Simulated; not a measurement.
C7H7, charge +1, singlet, geometry from GFN2-xTB (a state made from the parent by changing its charge); SVWN5/pcseg-1.

Input for the program:
Input:
```yaml
crystal:
  periodic: [false, false, false]
  atoms:
    - {symbol: C, position_ang: [2.29343534, 0.49391118, 0.32169268]}
    - {symbol: C, position_ang: [0.85748871, 0.18805975, 0.11299353]}
    - {symbol: C, position_ang: [0.49672912, -1.18720891, -0.05724573]}
    - {symbol: C, position_ang: [-0.80305290, -1.29931904, -0.21768404]}
    - {symbol: C, position_ang: [-1.89355458, -0.55593682, -0.27553294]}
    - {symbol: C, position_ang: [-1.48188375, 0.78916309, -0.09897274]}
    - {symbol: C, position_ang: [-0.16015798, 1.13244530, 0.08566963]}
    - {symbol: H, position_ang: [2.61964282, 0.14454779, 1.30191924]}
    - {symbol: H, position_ang: [2.91753649, 0.00670887, -0.42537173]}
    - {symbol: H, position_ang: [2.45931238, 1.56716492, 0.26787323]}
    - {symbol: H, position_ang: [1.24722224, -1.95776900, -0.03884145]}
    - {symbol: H, position_ang: [-2.92027566, -0.83484168, -0.42398510]}
    - {symbol: H, position_ang: [-2.26787000, 1.53107843, -0.12032076]}
    - {symbol: H, position_ang: [0.09040782, 2.17642333, 0.21320428]}
basis:
  gaussian:
    orbitals: pcseg-1.json
hamiltonian:
  xc: {name: SVWN5}
total_charge: 1
```
The basis file holds pcseg-1 in the JSON format of the Basis Set Exchange.

Predict the main parts of the log of this run.


```
Functional definition: SVWN5
1533 factors; their error is unknown
mean field evaluation 1: about -7270.3090 eV, gradient 9.1e1 eV
mean field evaluation 2: about -7194.5048 eV, gradient 1.8e2 eV
mean field evaluation 4: about -7292.8156 eV, gradient 1.1e1 eV
mean field evaluation 8: about -7293.1320 eV, gradient 3.8e-1 eV
mean field evaluation 16: about -7293.0124 eV, gradient 1.2e-2 eV
mean field -7293.01242238 eV, -268.0132631410 hartree, gradient 4.0e-5 eV, S^2 0.000000; 1 other end points of the search recorded, 0 dependent functions left out
reference -7293.01246111 eV, -268.0132645644 hartree; 24, 24 occupied and 109, 109 virtual orbitals, 1533 factors
Total energy: -7293.01246111 eV, -268.0132645644 hartree
```
